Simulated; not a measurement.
Task: Coulomb parameter of the 5d shell of the platinum ion Pt+ in the model configuration [Xe] 4f14 5d7.5 6s1.5, as a second difference U = [E(n + 0.5) + E(n - 0.5) - 2 E(n)] / (0.5)^2 with all orbitals relaxed. "Bare": the charge of the atom changes with n. "Screened": the 6s shell takes up the change at fixed total charge, which measures U(5d,5d) + U(6s,6s) - 2 U(5d,6s). All-electron calculation, Dirac Kohn-Sham, LDA (Slater exchange, Perdew-Wang correlation), spin-unpolarised, spherical densities, finite nucleus; open shells are shared between the two j in proportion to 2j + 1; Fermi nuclear charge, rms radius 5.427 fm. Program: a radial shooting solver on a logarithmic mesh with Libxc functionals. Estimate both.

Result: U(bare) = 11.404 eV, U(screened by 6s) = 1.225 eV.

Run times: 5 timed runs behind this took 0.12 to 0.13 s of wall time each (median 0.12 s), on one thread (processor not recorded).
